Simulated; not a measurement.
`[CH3][Al]1[BH][SiH2]1` + `BOC[SiH3]` → `B[O][Al]1[BH][SiH2]1` + `CC[SiH3]` at 600 K and 1 bar (redistribution).

Isolated molecules relaxed with PBE0-D4/def2-TZVP; ΔE leaves out vibrations. CCSD(T)/CBS adds triple-zeta CCSD(T) − MP2 to the extrapolated MP2 energy (def2 sets, frozen cores). One conformer a species, not always the lowest. Close contacts that the SMILES don't draw, and that count in the energies: H···Al 1.92 Å in `[CH3][Al]1[BH][SiH2]1`; H···Al 1.94 Å in `B[O][Al]1[BH][SiH2]1`.

```csv
species,CCSD(T)/CBS energy (Eh),H − E (kJ/mol),S (J/(mol·K))
`[CH3][Al]1[BH][SiH2]1`,-597.49056,230.6,438.3
`BOC[SiH3]`,-431.31867,264.2,411.4
`B[O][Al]1[BH][SiH2]1`,-658.87980,209.6,482.9
`CC[SiH3]`,-369.99568,287.7,377.1
```

H − E and S are ideal-gas, rigid-rotor, harmonic terms from PBE0-D4/def2-TZVP, for one conformer and one mirror image of each species. 1 Eh = 2625.50 kJ/mol, R = 8.31446 J/(mol·K).

**Question.** By hand: ΔE, ΔH, ΔS and ΔG.

**Answer.** ΔE = (-658.87980) + (-369.99568) − (-597.49056) − (-431.31867) = -0.06625 Eh = -173.9 kJ/mol. Δ(H − E) = 209.6 + 287.7 − 230.6 − 264.2 = 2.5, so ΔH = -171.4 kJ/mol. ΔS = 482.9 + 377.1 − 438.3 − 411.4 = 10.3 J/(mol·K). ΔG = -171.4 − 600 × (10.3)/1000 = -177.6 kJ/mol.

**Question.** By hand: the equilibrium constant, and the temperature at which ΔG would vanish if ΔH and ΔS stayed fixed.

**Answer.** log₁₀ K = −ΔG/(RT ln 10) = 15.5. ΔH and −TΔS have one sign here, so there is no such temperature.

The number of gas molecules stays the same, so ΔS is small and ΔH decides. A doubt of 5 kJ/mol in ΔE shifts log₁₀ K by 0.4 here. Other conformers and mirror images would add mixing entropy, several J/(mol·K) or more a flexible species. Modes under 60 cm⁻¹, often nearly free rotors, make the harmonic entropy too high. These are equilibria of isolated gas molecules and say nothing of rates. Largest T1 diagnostic: 0.015 (customary marks: 0.02 for closed shells, 0.045 for open ones).

ΔS is within the doubt of such terms, so its sign, and with it that verdict, could turn.

Wall times of runs on species here (10 to 11 atoms): PBE0-D4/def2-TZVP relaxation (4 runs), 15 s to 3.7 min each; PBE0-D4/def2-TZVP vibrational analysis (4 runs), 1.7 to 4 min each. They ran on 2 threads of Arm Neoverse V1 (where recorded). Some hosts were shared with other jobs. The program was a development build.
